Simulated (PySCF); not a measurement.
**Electron correlation in Po (polonium, neutral)**

[Xe] 4f14 5d10 6s2 6p4, high-spin 3P determinant. All numbers are calculated (PySCF 2.14, scalar relativity by spin-free X2C-1e, in ANO-RCC-VTZP). Frozen: [Xe] 4f14 5d10; 6 electrons correlated.

| level | correlation energy (mhartree) |
| --- | --- |
| CCSD | -90.91 |
| (T) | -2.64 |
| CCSD(T) | -93.55 |

Diagnostics: T1 = 0.0066, D1 = 0.0180, largest double amplitude 0.052.

Problem. Is a single reference adequate?

Solution. Yes, within this model without spin-orbit coupling: T1 lies below 0.03 and no double amplitude reaches 0.07.

Spin-orbit coupling is strong in this species, so the high-spin LS determinant is a model state.
